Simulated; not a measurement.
Reaction (redistribution): `C#[C][GaH][CH3]` + `[NH2][Al]([Cl])[Cl]` → `[CH3][GaH][NH2]` + `C#[C][Al]([Cl])[Cl]`

Gas-phase electronic energies from the program, PBE0-D4/def2-TZVP geometries. CCSD(T)/CBS is the MP2 limit (def2-TZVPP, def2-QZVPP) plus CCSD(T) − MP2 in def2-TZVPP, frozen cores. DFT in def2-TZVPP. For Ga outer-core shells are correlated without core-valence functions, which leaves a few kJ/mol of doubt a bond. Scalar relativity is left out up to krypton. Each species was taken in one conformer, which may not be the lowest.

```tsv
level	ΔE (kJ/mol)
CAM-B3LYP-D4	27.7
B2PLYP	26.1
r2SCAN	25.7
r2SCANh	27.0
CAM-B3LYP	27.6
LC-ωPBE	29.4
CCSD(T)/def2-SVP	18.2
CCSD/def2-TZVPP	29.0
```

Question: What does CCSD(T)/CBS give? (Best estimate.)

Answer: the program gave: +24.2 kJ/mol. The listed levels differ from it by 3.5, 1.9, 1.5, 2.8, 3.4, 5.2, -6.0, 4.8 kJ/mol.

Largest T1 diagnostic among the species: 0.013.

From PBE to PBE0 (25 % exact exchange), in def2-TZVPP and without D4, ΔE moves by +4.1 kJ/mol. Leaving LDA and LC-ωPBE aside and taking each functional with its dispersion term where it has one, the values, not all of them listed here, spread over 7.5 kJ/mol, from PBE-D4 to BHLYP-D4. At CCSD(T), def2-SVP lies −6.0 kJ/mol from the extrapolated value and def2-TZVPP +3.1 kJ/mol.

CCSD(T)/CBS has its own doubt, a few kJ/mol and more with outer-core shells, so smaller differences from it don't rank the levels.

Wall times of runs on species here (6 to 9 atoms): LC-wPBE/def2-TZVPP single point (2 runs), 1.4 to 2 s each on 4 threads; PBE0-D4/def2-TZVP vibrational analysis (4 runs), 55 s to 2.1 min each on 2 to 4 threads. The processor was Arm Neoverse V2 (where recorded). Some hosts were shared with other jobs. The program was a development build.
